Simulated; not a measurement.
Coherent X-ray form factor from a spherical all-electron density. Method: Dirac Kohn-Sham, PBE, spin-unpolarised, spherical densities, finite nucleus; Fermi nuclear charge, rms radius of each element as measured or else 0.836 A^(1/3) + 0.57 fm; computed with a radial shooting solver on a logarithmic mesh with Libxc functionals.

| sin(theta)/lambda (1/angstrom) | f0 (electrons) |
|---|---|
| 0.05 | 96.353 |
| 0.1 | 94.478 |
| 0.15 | 91.561 |
| 0.2 | 87.870 |
| 0.25 | 83.699 |
| 0.3 | 79.327 |
| 0.4 | 70.816 |
| 0.5 | 63.370 |
| 0.6 | 57.193 |
| 0.8 | 47.844 |
| 1 | 41.066 |
| 1.25 | 34.696 |
| 1.5 | 29.670 |
| 2 | 21.912 |

The species is in the configuration that NIST lists as its ground one. Which atom or ion scatters so?

Answer. The rutherfordium ion Rf7+, [Rn] 5f11. Extrapolating in s^2 from the first two rows gives f0(0) = 97.0, near the electron count 97; among species with that count, the fall with angle is slower the higher Z, and the table is that of Z = 104; from so few rows the species is fixed only to a neighbour or two.

Timing: the run behind this took 0.19 s of wall time on one thread (processor not recorded).
